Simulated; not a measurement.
`NC(O)BF` and `NC(N)O` differ in one atom or group.

PBE0-D4/def2-TZVP geometries, multiplicity 1. Each molecule was computed in one conformer, which needn't be the lowest.

```json
{"property": "HOMO–LUMO gap (PBE/def2-TZVPP) / eV", "`NC(O)BF`": "4.27"}
{"property": "LUMO energy (PBE/def2-TZVPP) / eV", "`NC(O)BF`": "-1.61"}
{"property": "LUMO energy (B3LYP/def2-TZVPP) / eV", "`NC(O)BF`": "-0.89"}
{"property": "LUMO energy (ωB97M-V/def2-TZVPP) / eV", "`NC(O)BF`": "1.29"}
{"property": "HOMO–LUMO gap (ωB97M-V/def2-TZVPP) / eV", "`NC(O)BF`": "10.92"}
{"property": "size of the dipole moment (ωB97M-V/def2-TZVPP) / D", "`NC(O)BF`": "1.74"}
```

Task: What does the change do to each property? (Best estimate.)

Result: Computed: 
```json
{"property": "HOMO–LUMO gap (PBE/def2-TZVPP) / eV", "`NC(N)O`": "5.58", "shift": "1.31"}
{"property": "LUMO energy (PBE/def2-TZVPP) / eV", "`NC(N)O`": "-0.03", "shift": "1.58"}
{"property": "LUMO energy (B3LYP/def2-TZVPP) / eV", "`NC(N)O`": "0.41", "shift": "1.30"}
{"property": "LUMO energy (ωB97M-V/def2-TZVPP) / eV", "`NC(N)O`": "2.20", "shift": "0.91"}
{"property": "HOMO–LUMO gap (ωB97M-V/def2-TZVPP) / eV", "`NC(N)O`": "11.75", "shift": "0.83"}
{"property": "size of the dipole moment (ωB97M-V/def2-TZVPP) / D", "`NC(N)O`": "2.12", "shift": "0.38"}
```

With PBE0 the HOMO rises by 0.16 eV and the LUMO rises by 1.42 eV, so the gap widens by about 1.26 eV. PBE moves the HOMO by 0.27 eV and ωB97M-V by 0.06 eV. Dipoles are sizes alone; their direction can turn.

B3LYP here is the variant with VWN-RPA as its local correlation; programs differ in this.

Positive LUMOs are unbound, so they and the gaps depend on the basis.

Wall-clock times of runs on species here (10 atoms): PBE0-D4/def2-TZVPP single point (2 runs), 1.9 to 2.1 s each on 2 to 4 threads; B97M-V/def2-TZVPP single point, 5.5 s on 2 threads; wB97M-V/def2-TZVPP single point (2 runs), 6.5 to 8 s each on 2 to 4 threads; PBE0-D4/def2-TZVP relaxation (2 runs), 18 to 34 s each on 2 to 4 threads; PBE0-D4/def2-TZVP vibrational analysis, 78 s on 2 threads. They ran on AMD EPYC 9B14 or Arm Neoverse V2. The hosts were shared, so the times are rough. The program was a development build.
